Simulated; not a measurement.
A set of 12 reactions (group exchange), with CCSD(T)/CBS values in kJ/mol:

```json
{"reaction": "`C[SiH](F)[InH2]` + `[SiH3]Cl` → `C[SiH](F)[SiH2]Cl` + `[InH3]`", "ΔE": "26.0"}
{"reaction": "`CCB(C)S` + BH₃ → `BB(C)CC` + H₂S", "ΔE": "103.8"}
{"reaction": "`C=CC[Si](F)(F)F` + `F[SiH](F)F` → `F[Si](F)(F)[Si](F)(F)F` + `C=CC`", "ΔE": "45.4"}
{"reaction": "`[OH][GeH]([Cl])[Br]` + `F/C=C/F` → `[OH][GeH2][Br]` + `F/C=C(\\F)Cl`", "ΔE": "145.4"}
{"reaction": "`CCC(F)Cl` + `C=[CH][ZnH]` → `C=[CH][Zn][CH3]` + `CC(F)Cl`", "ΔE": "-30.8"}
{"reaction": "`[CH3][Al]([Cl])[N]=C=O` + CH₄ → `[CH3][Al]([CH3])[N]=C=O` + HCl", "ΔE": "170.7"}
{"reaction": "`C[B](C)[GaH2]` + `CNC(O)(O)F` → `CN[C](O)(F)[GaH2]` + `CB(C)O`", "ΔE": "-139.8"}
{"reaction": "`[OH][GeH2][SiH](O)Cl` + `BC` → `CB[SiH](O)Cl` + `[OH][GeH3]`", "ΔE": "31.3"}
{"reaction": "`BOC(O)[SiH3]` + CH₄ → `BOC(C)[SiH3]` + H₂O", "ΔE": "-32.1"}
{"reaction": "`OC[O][GaH][F]` + CH₄ → `[CH3][GaH][O]CO` + H–F", "ΔE": "116.2"}
{"reaction": "`C[SiH](O)[SeH]` + SiH₄ → `O[SiH]([SiH3])[SeH]` + CH₄", "ΔE": "8.5"}
{"reaction": "`F/C(Cl)=C\\C(F)F` + `CC` → `CC/C=C(\\F)Cl` + `FCF`", "ΔE": "4.5"}
```

Program: an electronic-structure code. Geometries: PBE0-D4/def2-TZVP. ΔE: electronic, gas phase. CBS: MP2 limit from def2 TZ/QZ plus the TZ coupled-cluster correction, frozen cores. This one scheme is used for every species. Double bonds are as drawn, so ΔE can hold a change between cis and trans. DFT in def2-TZVPP. B3LYP here is the variant with VWN-RPA as its local correlation; programs differ in this. def2 core potentials past Kr. For Br, Ga, Ge, In, Se outer-core shells are correlated without core-valence functions, which leaves a few kJ/mol of doubt a bond. Scalar relativity is left out up to krypton. One conformer a species, not always the lowest. Close contacts that the SMILES don't draw, and that count in the energies: Ga···O 2.12 Å in `OC[O][GaH][F]`; O···Ga 2.20 Å in `[CH3][GaH][O]CO`.

(1) Give the mean, mean absolute and largest difference (level minus CCSD(T)/CBS, kJ/mol) for: PBE-D4, PBE0-D4, B3LYP-D4, ωB97M-V, r2SCAN, PBE0, B3LYP, HF/def2-TZVPP, SCS-MP2/def2-TZVPP, HF/def2-QZVPP, MP2/def2-QZVPP, HF/CBS(def2), MP2/CBS(def2), CCSD/CBS(def2). (Estimate.)

The largest T1 diagnostic in the set is 0.015, for `C=[CH][ZnH]` (customary mark 0.02).

CCSD(T)/CBS is a level of theory with its own doubt, and the functionals carry their triple-zeta basis error, so these figures describe this set and don't rank the functionals.

Results:

(1) The program gave:
```
             level  mean  mean absolute  largest
            PBE-D4  -4.0            7.7    -18.9
           PBE0-D4  -1.3            5.6    -10.9
          B3LYP-D4   0.2            5.0     11.6
           ωB97M-V   2.5            3.7      9.1
            r2SCAN   1.8            6.3     15.2
              PBE0  -0.8            6.2     11.6
             B3LYP   1.0            5.7     16.7
     HF/def2-TZVPP   9.0           11.1     29.8
SCS-MP2/def2-TZVPP   3.0            3.9      9.6
     HF/def2-QZVPP   8.6           11.0     31.6
    MP2/def2-QZVPP   1.5            4.1     10.2
      HF/CBS(def2)   8.5           10.9     31.9
     MP2/CBS(def2)   1.2            4.7     10.2
    CCSD/CBS(def2)   0.7            1.4     -3.3
```

Wall-clock times of runs on species here (2 to 15 atoms): PBE-D4/def2-TZVPP single point (45 runs), 0.2 to 6.5 s each on 2 to 4 threads, plus one NVIDIA H100 GPU for one of the runs; B3LYP-D4/def2-TZVPP single point (45 runs), 0.25 to 11 s each on 2 to 4 threads, plus one NVIDIA H100 GPU for one of the runs; CCSD(T)/def2-QZVPP single point (13 runs), 0.75 s to 4.8 min each on 2 to 4 threads, plus one NVIDIA H100 GPU for one of the runs; wB97M-V/def2-TZVPP single point (45 runs), 0.55 to 19 s each on 2 to 4 threads, plus one NVIDIA H100 GPU for one of the runs; PBE0-D4/def2-TZVP relaxation (45 runs), 0.6 s to 1.9 min each on 2 to 4 threads, plus one NVIDIA H100 GPU for 2 of the runs; PBE0-D4/def2-TZVP vibrational analysis (40 runs), 0.8 s to 4.1 min each on 2 to 4 threads, plus one NVIDIA H100 GPU for 2 of the runs. They ran on various AMD EPYC, Arm Neoverse and Intel Xeon processors (where recorded). Some hosts and some GPUs were shared, so the times are rough. The program was a development build.
